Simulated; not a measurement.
Reactions of `C=C[O][InH][F]`.

Calculated with an electronic-structure code (gas phase, PBE0-D4/def2-TZVP geometries, no zero-point term in ΔE). CCSD(T)/CBS is the MP2 limit (def2-TZVPP, def2-QZVPP) plus CCSD(T) − MP2 in def2-TZVPP, frozen cores. This one scheme is used for every species, atoms too. For atomizations the MP2-based limit and the directly extrapolated one differ by several kJ/mol either way, and by 10 to 25 for some Ge, Se and Sn compounds, so smaller differences from it don't rank the levels. DFT in def2-TZVPP. B3LYP here is the variant with VWN-RPA as its local correlation; programs differ in this. No spin–orbit coupling; open shells (•) take unrestricted orbitals. Spin–orbit coupling would lower the free atoms: a little for C, F, O; strongly for In. def2 core potentials past Kr. Bonds to Ge, In are less sure, by a few kJ/mol each and by 10 to 20 or more in all where they break to atoms, as the def2 sets lack core-valence functions. Scalar relativity is left out up to krypton. One conformer a species, not always the lowest.

| reaction | CCSD(T)/CBS(def2) (kcal/mol) |
| --- | --- |
| `C=C[O][InH][F]` + `CCO[SiH3]` → `[F][InH][CH2]O[SiH3]` + `C=COC` | ? |
| `C=C[O][InH][F]` + `[Cl][GeH3]` → `C=[CH][GeH2][Cl]` + `[OH][InH][F]` | -12.1 |
| `C=C[O][InH][F]` + H₂ → `C=C[O][InH2]` + H–F | 10.1 |
| `C=C[O][InH][F]` + `CCO` → `[OH][InH][F]` + `C=COCC` | ? |
| `C=C[O][InH][F]` + `[OH][AlH][OH]` → `C=C[O][AlH][OH]` + `[OH][InH][F]` | 2.6 |
| `C=C[O][InH][F]` + `COCF` → `C=C[O][InH2]` + `COC(F)F` | 23.1 |
| `C=C[O][InH][F]` → 2 C• + F• + 4 H• + In• + O• | 785.1 |

Problem. Fill in the missing values. (Estimate.)

Solution. Computed: `C=C[O][InH][F]` + `CCO[SiH3]` → `[F][InH][CH2]O[SiH3]` + `C=COC`: +26.6 kcal/mol; `C=C[O][InH][F]` + `CCO` → `[OH][InH][F]` + `C=COCC`: -3.0 kcal/mol.

Largest T1 diagnostic: 0.017, for `[OH][InH][F]`.

Wall times of runs on species here (2 to 13 atoms): PBE0-D4/def2-TZVPP single point (16 runs), 0.05 to 4.1 s each on 2 to 4 threads; PBE0-D4/def2-TZVP vibrational analysis (14 runs), 0.15 s to 3 min each on 2 to 4 threads, plus one NVIDIA H100 GPU for 2 of the runs. They ran on various AMD EPYC, Arm Neoverse and Intel Xeon processors (where recorded). Some hosts and some GPUs were shared, and the program was a development build.
